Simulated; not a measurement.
The numbers below are computed, except where a source is named.
The protactinium ion Pa64+, configuration [Ar] 3d9. Level of theory: Dirac Kohn-Sham, exchange-only PBE, spin-unpolarised, spherical densities, finite nucleus; open shells fill j = l - 1/2 first; Fermi nuclear charge, rms radius 5.6995 fm (a radial shooting solver on a logarithmic mesh with Libxc functionals).

Normalised radial functions P(r) = r R(r) (large component), r in bohr:

| r | 2p1/2 | 3d3/2 |
|---|---|---|
| 0.001308 | 0.2343 | 0.0005 |
| 0.001624 | 0.2885 | 0.0008 |
| 0.002015 | 0.3572 | 0.0013 |
| 0.002501 | 0.4446 | 0.0021 |
| 0.003104 | 0.5562 | 0.0035 |
| 0.003852 | 0.6989 | 0.0057 |
| 0.004781 | 0.8808 | 0.0095 |
| 0.005981 | 1.1205 | 0.0161 |
| 0.007423 | 1.4102 | 0.0269 |
| 0.009213 | 1.7645 | 0.0448 |
| 0.01143 | 2.1848 | 0.0745 |
| 0.01419 | 2.6621 | 0.1230 |
| 0.01761 | 3.1703 | 0.2006 |
| 0.02186 | 3.6604 | 0.3216 |
| 0.02713 | 4.0575 | 0.5040 |
| 0.03367 | 4.2679 | 0.7663 |
| 0.04179 | 4.1998 | 1.1212 |
| 0.05186 | 3.8010 | 1.5630 |
| 0.06437 | 3.0991 | 2.0523 |
| 0.07989 | 2.2201 | 2.5035 |
| 0.09915 | 1.3553 | 2.7907 |
| 0.1231 | 0.6793 | 2.7862 |
| 0.1527 | 0.2669 | 2.4310 |
| 0.1895 | 0.0777 | 1.7979 |
| 0.2352 | 0.0156 | 1.0844 |
| 0.292 | 0.0020 | 0.5082 |
| 0.3624 | 0.0001 | 0.1738 |
| 0.4497 | 0.0000 | 0.0401 |

2p1/2: eigenvalue -24373 eV, 0 radial nodes, <r> = 0.0464 bohr, 90 % of the charge inside 0.0785 bohr. 3d3/2: eigenvalue -7452.3 eV, 0 radial nodes, <r> = 0.132 bohr, 90 % of the charge inside 0.203 bohr.

The calculation behind this took 0.07 s (wall time) on one thread (processor not recorded).
